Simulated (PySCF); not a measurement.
The PySCF input:
```python
from pyscf import gto, scf, dft

mol = gto.Mole()
mol.atom = '''
    C     1.75459894    0.26377965   -0.67660968
    C     0.65006782   -0.06047826    0.17782132
    C    -0.68699479    0.05653341   -0.16793300
    C    -1.72770442   -0.25764166    0.66056493
    H     2.19484393    1.24621075   -0.67237424
    H     2.20858178   -0.47942751   -1.30949762
    H     0.87209543   -0.42840088    1.17912116
    H    -0.91126285    0.42192830   -1.16243482
    H    -2.74878768   -0.14912379    0.34462915
    H    -1.55527588   -0.62434574    1.65749488
'''
mol.basis = 'cc-pvdz'
mol.spin = 2
mol.verbose = 4
mol.build()

mf = dft.UKS(mol)
mf.xc = 'tpss'
mf.kernel()
mf.analyze()
```

What does this run give for the number of basis functions, <S^2>, total energy, HOMO energy?


```yaml
number_of_basis_functions: 86
"<S^2>": 2.023
total_energy: -155.9437 Eh
HOMO energy: -4.33 eV
```

These values belong to triplet butadiene, an excited state (the ground state is a singlet). The SCF solution isn't shown to be the lowest triplet.

Roughly what does it cost on one core?

around 24 core-seconds (rough).
